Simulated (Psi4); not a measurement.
The aim was a calculation of CsF, charge +1, doublet, at a GFN2-xTB geometry (such geometries of metal compounds can be far from the true shape) (a state made from the parent by changing its charge; the spin is typed, not shown lowest) (core potentials on Cs) with HF/def2-TZVP run with Psi4.

Here is a job for Psi4.
```
memory 2 GB

molecule mol {
1 4
Cs   -0.000000   -0.000000   -0.513525
F     0.000000    0.000000    3.138210
}

set {
  basis def2-tzvp
  reference uhf
}

energy('scf')
print_variables()
```

What the program printed (banner, timings and long lists left out):

```
   => Loading Basis Set <=

    Name: DEF2-TZVP
    Role: ORBITAL
    Keyword: BASIS

    !!!  WARNING: ECP capability is in beta. Please check occupations closely.  !!!

         ---------------------------------------------------------
                                   SCF
               by Justin Turney, Rob Parrish, Andy Simmonett
                          and Daniel G. A. Smith
                              UHF Reference
         ---------------------------------------------------------

  ==> Geometry <==

    Molecular point group: c2v
    Full point group: C_inf_v

    Geometry (in Angstrom), charge = 1, multiplicity = 4:

       Center              X                  Y                   Z               Mass
    ------------   -----------------  -----------------  -----------------  -----------------
         CS           0.000000000000     0.000000000000    -0.456717400075   132.905451961000
         F            0.000000000000     0.000000000000     3.195017599925    18.998403162730

  Running in c2v symmetry.

  Rotational constants: A = ************  B =      0.07605  C =      0.07605 [cm^-1]
  Rotational constants: A = ************  B =   2279.96191  C =   2279.96191 [MHz]
  Nuclear repulsion =   11.737805197877176

  Charge       = 1
  Multiplicity = 4
  Electrons    = 17
  Nalpha       = 10
  Nbeta        = 7

  ==> Algorithm <==

  SCF Algorithm Type is DF.
  DIIS enabled.
  MOM disabled.
  Fractional occupation disabled.
  Guess Type is SAD.
  Energy threshold   = 1.00e-06
  Density threshold  = 1.00e-06
  Integral threshold = 1.00e-12

  ==> Primary Basis <==

  Basis Set: DEF2-TZVP
    Blend: DEF2-TZVP
    Number of shells: 22
    Number of basis functions: 60
    Number of Cartesian functions: 68
    Spherical Harmonics?: true
    Max angular momentum: 3

  Core potential: DEF2-TZVP
    Number of shells: 4
    Number of ECP primitives: 10
    Number of ECP core electrons: 46
    Max angular momentum: 3

   => Loading Basis Set <=

    Name: (DEF2-TZVP AUX)
    Role: JKFIT
    Keyword: DF_BASIS_SCF

  ==> Integral Setup <==

  SCF_SUBTYPE=INCORE selected. In-core MEM_DF algorithm will be used.
  Using in-core AOs.

  ==> MemDFJK: Density-Fitted J/K Matrices <==

    J tasked:                   Yes
    K tasked:                   Yes
    wK tasked:                   No
    Algorithm:                 Core
    Schwarz Cutoff:           1E-12
    Mask sparsity (%):       1.1111
    Fitting Condition:        1E-10

[...]
   @DF-UHF iter   9:  -118.71693609936672   -3.74651e-08   7.14209e-07 DIIS
  Energy and wave function converged.

  ==> Post-Iterations <==

   @Spin Contamination Metric:   5.039904568E-03
   @S^2 Expected:                3.750000000E+00
   @S^2 Observed:                3.755039905E+00
   @S   Expected:                1.500000000E+00
   @S   Observed:                1.500000000E+00

    Orbital Energies [Eh]
    ---------------------

    Alpha Occupied:

[...]
       6A1    -0.296756

    Alpha Virtual:

[...]
    Beta Occupied:

[...]
       1B2    -0.828508

    Beta Virtual:

[...]
    Final Occupation by Irrep:
             A1    A2    B1    B2
    DOCC [     5,    0,    1,    1 ]
    SOCC [     1,    0,    1,    1 ]
    NA   [     6,    0,    2,    2 ]
    NB   [     5,    0,    1,    1 ]

  @DF-UHF Final Energy:  -118.71693609936672

   => Energetics <=

    Nuclear Repulsion Energy =             11.7378051978771758
    One-Electron Energy =                -188.8682770130923814
    Two-Electron Energy =                  58.4135357158484823
    Total Energy =                       -118.7169360993667198

  UHF NO Occupations:
  HONO-2 :    2 B2 1.0000000
  HONO-1 :    6 A1 1.0000000
  HONO-0 :    2 B1 1.0000000
  LUNO+0 :    7 A1 0.0019307
  LUNO+1 :    8 A1 0.0004740
  LUNO+2 :    9 A1 0.0000841
  LUNO+3 :    3 B1 0.0000145

Computation Completed

Properties will be evaluated at   0.000000,   0.000000,   0.000000 [a0]

Properties computed using the SCF density matrix

 Multipole Moments:

 ------------------------------------------------------------------------------------
     Multipole            Electronic (a.u.)      Nuclear  (a.u.)        Total (a.u.)
 ------------------------------------------------------------------------------------

 L = 1.  Multiply by 2.5417464519 to convert [e a0] to [Debye]
 Dipole X            :          0.0000000            0.0000000            0.0000000
 Dipole Y            :          0.0000000            0.0000000            0.0000000
 Dipole Z            :        -44.8987985           46.5717368            1.6729384
 Magnitude           :                                                    1.6729384

 ------------------------------------------------------------------------------------

  Variable Map:
  ----------------------------------------------------------------------------
[...]
  Array Variable Map:
  ----------------------------------------------------------------------------
[...]
[...]
```

Diagnose this run.

The multiplicity was typed as 4. The run ends without an error, but with the wrong result: -118.71694 Eh against -119.14008 Eh for the correct input (265.5 kcal/mol). Signs: <S^2> 3.76 in place of 0.75. Mend: 1 2.
```diff
 molecule mol {
-1 4
+1 2
```
